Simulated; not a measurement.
Consider the isomerisation: `NC1=[CH][GeH2][O]1` → `[OH][GeH2][C]1=CN1`.

Calculated with an electronic-structure code (gas phase, PBE0-D4/def2-TZVP geometries, no zero-point term in ΔE). CCSD(T)/CBS adds triple-zeta CCSD(T) − MP2 to the extrapolated MP2 energy (def2 sets, frozen cores). For Ge outer-core shells are correlated without core-valence functions, which leaves a few kJ/mol of doubt a bond. Scalar relativity is left out up to krypton. One conformer a species, not always the lowest.

| level | ΔE (kcal/mol) |
| --- | --- |
| HF/def2-TZVPP | 54.5 |
| HF/CBS(def2) | 54.3 |

**Question.** What does CCSD(T)/CBS give? (An estimate is asked.)

**Answer.** The program gave: +50.0 kcal/mol. The listed levels differ from it by 4.5, 4.3 kcal/mol.

Largest T1 diagnostic among the species: 0.014.

In def2-TZVPP, CCSD(T) changes the Hartree–Fock value by −4.7 kcal/mol (the triples alone add −0.5 kcal/mol) and MP2 changes it by −4.2 kcal/mol. From PBE to PBE0 (25 % exact exchange), in def2-TZVPP and without D4, ΔE moves by +2.3 kcal/mol.

CCSD(T)/CBS has its own doubt, a few kJ/mol and more with outer-core shells, so smaller differences from it don't rank the levels.

Wall-clock times of runs on species here (10 atoms): PBE0-D4/def2-TZVPP single point (2 runs), 1.2 to 3.1 s each; CCSD(T)/def2-TZVPP single point (2 runs), 65 s to 3.6 min each. They ran on 4 threads of AMD EPYC 9R45 or Arm Neoverse V1. The hosts were shared with other jobs. The program was a development build.
